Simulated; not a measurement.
Reactions of `C[S][SnH2][CH3]`.

Calculated with an electronic-structure code (gas phase, PBE0-D4/def2-TZVP geometries, no zero-point term in ΔE). CBS: MP2 limit from def2 TZ/QZ plus the TZ coupled-cluster correction, frozen cores. This one scheme is used for every species, atoms too. Open shells (•) are unrestricted, without spin–orbit coupling. Spin–orbit coupling would lower the free atoms: a little for C, S; strongly for Sn. def2 core potentials past Kr. For Ge, Sn outer-core shells are correlated without core-valence functions, so the limit isn't a true one: a few kJ/mol of doubt a bond, and 10 to 20 or more in all where bonds break to atoms. Scalar relativity is left out up to krypton. Each species was taken in one conformer, which may not be the lowest.

(1) Order these by ΔE at CCSD(T)/CBS, lowest first. (An estimate is asked.)
A. `C[S][SnH2][CH3]` + HCl → `C[S][SnH2][Cl]` + CH₄
B. `C[S][SnH2][CH3]` + `CCO` → `CC[O][SnH2][CH3]` + CH₃SH
C. `C[S][SnH2][CH3]` → `C[S][SnH3]` + `[CH2]` (triplet)
D. `C[S][SnH2][CH3]` + `[OH][AlH2]` → `[CH3][SnH2][O][AlH2]` + CH₃SH
E. `C[S][SnH2][CH3]` + H₂ → `C[S][SnH3]` + CH₄
F. `C[S][SnH2][CH3]` → 2 C• + 8 H• + S• + Sn•
G. `C[S][SnH2][CH3]` + `S[SiH2][SiH2][GeH3]` → `[CH3][SnH2][SiH2]S` + `CS[SiH2][GeH3]`
H. `C[S][SnH2][CH3]` + `NC(O)O` → `CNC(O)O` + `C[S][SnH3]`

Largest T1 diagnostic: 0.013, for `[CH3][SnH2][O][AlH2]`.

## Answers

(1) A (-115.6 kJ/mol), E (-32.4 kJ/mol), G (-13.4 kJ/mol), D (+23.7 kJ/mol), B (+36.6 kJ/mol), H (+71.7 kJ/mol), C (+470.7 kJ/mol), F (+3939.0 kJ/mol).

Wall times of runs on species here (2 to 15 atoms): PBE0-D4/def2-TZVP relaxation (17 runs), 0.15 to 72 s each on 2 to 4 threads, plus one NVIDIA H100 GPU for one of the runs; PBE0-D4/def2-TZVP vibrational analysis (12 runs), 0.15 s to 5.9 min each on 2 to 4 threads. They ran on various AMD EPYC, Arm Neoverse and Intel Xeon processors (where recorded). Some hosts and some GPUs were shared, and the program was a development build.
